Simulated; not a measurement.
Input and output for CH₅FN₂W (`[CH3][W](=[NH])(=[NH])[F]`).

```yaml
crystal:
  periodic: [false, false, false]
  atoms:
    - {symbol: C, position_ang: [-1.383279, 0.510400, -0.215433]}
    - {symbol: W, position_ang: [0.672732, 0.232658, 0.190185]}
    - {symbol: N, position_ang: [0.667435, -0.938387, 1.482789]}
    - {symbol: N, position_ang: [1.283872, -0.438724, -1.299083]}
    - {symbol: F, position_ang: [1.513744, 1.844012, 0.666064]}
    - {symbol: H, position_ang: [-1.878453, -0.420992, -0.492675]}
    - {symbol: H, position_ang: [-1.872912, 0.908770, 0.678652]}
    - {symbol: H, position_ang: [-1.491669, 1.218498, -1.042876]}
    - {symbol: H, position_ang: [0.864463, -1.825330, 1.918894]}
    - {symbol: H, position_ang: [1.707267, -1.142102, -1.883620]}
basis:
  gaussian: {orbitals: def2-mTZVP}
hamiltonian: {xc: {name: RPBE}, dispersion: d4}
accuracy: high
scf: {lower_state_search: full}
output: {forces: true}
```

```sh
$ dft run in.yaml --threads 4 --pin off --events-out ev --progress --plain --max-ram 10444MiB
```

Output, abridged:

```
Functional definition: RPBE
2591 factors; integrals over basis functions are off by at most 3.0e-8 eV
mean field evaluation 1: about -8617.0126 eV, gradient 1.3e2 eV
mean field evaluation 2: about -8617.0004 eV, gradient 1.3e2 eV
mean field evaluation 4: about -8631.4791 eV, gradient 8.3e1 eV
mean field evaluation 8: about -8648.0827 eV, gradient 4.4e0 eV
mean field evaluation 16: about -8648.1203 eV, gradient 8.0e-4 eV
mean field evaluation 128: about -8648.1203 eV, gradient 1.3e-3 eV
mean field -8648.12028752 eV, -317.8125586598 hartree, gradient 4.9e-8 eV, S^2 0.000000; 5 other end points of the search recorded, 0 dependent functions left out
reference -8648.12029208 eV, -317.8125588273 hartree; 24, 24 occupied and 103, 103 virtual orbitals, 2591 factors
Total energy: -8648.83636515 eV, -317.8388740274 hartree
Atom 0 at    -1.383279     0.510400    -0.215433 Å, force     0.001346    -0.043868    -0.007200 eV/Å
Atom 1 at     0.672732     0.232658     0.190185 Å, force    -0.511631     0.428187    -0.036551 eV/Å
Atom 2 at     0.667435    -0.938387     1.482789 Å, force    -0.173689    -0.341788     0.753740 eV/Å
Atom 3 at     1.283872    -0.438724    -1.299083 Å, force     0.176512    -0.058292    -0.825208 eV/Å
Atom 4 at     1.513744     1.844012     0.666064 Å, force     0.511928     0.895268     0.274216 eV/Å
Atom 5 at    -1.878453    -0.420992    -0.492675 Å, force    -0.168485    -0.204686    -0.074059 eV/Å
Atom 6 at    -1.872912     0.908770     0.678652 Å, force    -0.156774     0.090656     0.197286 eV/Å
Atom 7 at    -1.491669     1.218498    -1.042876 Å, force    -0.067936     0.162543    -0.201811 eV/Å
Atom 8 at     0.864463    -1.825330     1.918894 Å, force     0.143885    -0.505169     0.188106 eV/Å
Atom 9 at     1.707267    -1.142102    -1.883620 Å, force     0.244845    -0.422851    -0.268520 eV/Å
Dipole moment:    -0.106864    -0.415573    -0.098445 e Å
```

Run time 12 s (4 threads of an Arm Neoverse V1 on a shared host); peak host memory 0.45 GiB.
